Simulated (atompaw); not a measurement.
# uranium: PAW (atompaw) pseudisation with LDA (PW92), scalar-relativistic reference atom.

U (Z = 92), PAW, made with atompaw 4.2.0.5 (LDA (PW92), scalar-relativistic). Core [Xe] 4f14 5d10, reference 5f3 6s2 6p6 6d1 7s1.5 7p0.5. Waves: 6s (bound); 7s (bound); 6p (bound); 7p (bound); 6d (bound); 6d channel at 0.25 Ry; 5f (bound); 5f channel at 0.7 Ry. Local part: bessel scheme, radius 2.20 bohr. Core correction: smooth core density matched at 1.50 bohr. Augmentation charge: besselshape compensation charge, radius 2.90 bohr; PAW radius 3.00 bohr; waves and projectors: bloechl.

Poles of the logarithmic derivatives, all-electron (AE) and pseudo (PS). s: poles at -3.5, 2.5 (AE) and -3.5, 2.3 (PS) Ry. p: poles at -1.5, 4.3 (AE) and -1.5, 4.0 (PS) Ry. d: poles at 0.8 (AE) and 0.8, 1.0 (PS) Ry. f: poles at -0.2, 3.9 (AE) and -0.2, 4.2 (PS) Ry. Test radius 3.01 bohr.

- Cutoffs needed: 25 Ry and 35 Ry (the cutoffs (Ry, on a coarse ladder) from which the occupation-weighted sum of valence levels, in a spherical-Bessel basis at the reference potential, stays within 10 and 1 mRy of its value at 400 Ry)
- Ghost test: no extra level below or beside the all-electron valence levels (s, p, d, f tested) (spherical-Bessel basis up to 400 Ry, 20 bohr box)
- Lowest eigenvalue of the overlap operator: 0.01 (d channel)
- Overlap eigenvalues printed by atompaw (projector basis): 0.0126, 0.271, 0.74, 1.7, 2.09, 2.14, 7.49, 14.1
- Share of each valence orbital outside the PAW sphere: 6s 1 %, 7s 77 %, 6p 4 %, 7p 95 %, 6d 48 %, 5f 5 %

Run time: the atompaw run behind this took 18 s on one thread (processor not recorded).
